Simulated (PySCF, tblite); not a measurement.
## A complex of Zn2+ and methanol

A gas-phase complex of Zn2+ and methanol; charge +2, singlet. The structure comes from a short search (5 tight-binding starts) and was relaxed by PBE0-D3(BJ)/def2-TZVPD; another way of binding may lie lower. No frequency run checks that it is a minimum.

```
part      name  SMILES  atoms  charge  multiplicity
   1      Zn2+  [Zn+2]      1      +2             1
   2  methanol      CO    2–7       0             1
```

```
atom  part  x (Å)   y (Å)   z (Å)
 Zn1     1  0.169  -0.305  -0.078
  C2     2  2.831  -1.215   1.102
  O3     2  1.361  -1.445   0.756
  H4     2  3.269  -2.213   1.086
  H5     2  3.239  -0.594   0.308
  H6     2  2.864  -0.742   2.081
  H7     2  1.002  -2.181   1.287
```

Contacts between parts, classed by geometry: Zn1···O3 1.849 Å (bond).

The parts are joined by the bond Zn1–O3, so these are energies of forming such bonds; deforming the relaxed parts to their shape in the adduct costs 4.8 kcal/mol, which the interaction energies leave out.

Interaction energies are complex less parts, with the parts frozen as they stand in it; counterpoise-corrected, in kcal/mol (PySCF).

Question: Give the interaction energy at each level run.

Answer: 
```tsv
level	interaction	superposition error removed
wB97M-D3(BJ)/def2-TZVPD	-121.66	-0.36
PBE0-D3(BJ)/def2-TZVPD	-124.68	-0.42
```

Question: What holds them together? Decompose the wB97M-D3(BJ)/def2-TZVPD energy: frozen parts, their antisymmetrised product, then relaxation.

Answer: electrostatic -96.9, Pauli repulsion +55.1, orbital relaxation -78.9, dispersion correction -1.4 kcal/mol, which sum to the value before the counterpoise correction; the Pauli term holds the exchange-correlation of the frozen density too. Of the attraction, 55 % is electrostatic, 45 % is orbital relaxation, 1 % is dispersion correction.

The parts were also relaxed and run alone, at the levels used for the complex: shieldings by PBE0/pcSseg-2; core levels by delta-SCF with SCAN, pcX-2 on the ionised atom and pcseg-1 elsewhere, spin-free X2C.

Question: What does binding change?

Answer: 
```
              property   alone  in the complex  change
shielding of Zn1 (ppm)  2507.4          2268.1  -239.3
 shielding of O3 (ppm)   329.3           288.9   -40.5
 C2 1s core level (eV)  292.41          303.45  +11.04
 O3 1s core level (eV)  538.99          552.57  +13.58
```

Multiply charged ions in the gas phase bind far more strongly than in solution.

The 4 runs behind this took 33 s in all, one thread each of AMD EPYC 9R45 on a shared host, launched as `OMP_NUM_THREADS=1 python cluster_run.py task.json out`.
